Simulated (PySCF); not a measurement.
**At: ionisation energy**

At [Xe] 4f14 5d10 6s2 6p5 (2P) → At⁺ [Xe] 4f14 5d10 6s2 6p4 (3P), as a difference of total energies. Computed with PySCF 2.14 in x2c-TZVPPall with one added diffuse shell each of s, p, d, f type (12s8p7d4f, 99 functions), with the spin-free X2C one-electron Hamiltonian (Gaussian nucleus). Correlated levels: valence: [Xe] 4f14 5d10 frozen. The calculations carry no spin-orbit coupling.

| method | ionisation energy (eV) |
| --- | --- |
| UHF | 9.001 |
| MP2 (valence) | 9.695 |
| SCS-MP2 (valence) | 9.698 |
| CCSD (valence) | 9.730 |
| CCSD(T) (valence) | 9.767 |

How much does correlation contribute at CCSD(T) (valence)?

9.767 − (9.001) = 0.766 eV, measured against UHF.

Spin-orbit coupling is strong in these open shells (close to jj coupling). The scalar numbers leave it out and a first-order estimate fails, so it can dominate the gap to the real levels.

Errors of the correlated levels include the incompleteness of this basis and the frozen core.

For comparison: 9.318 eV (measured; NIST Atomic Spectra Database, ionization energies).
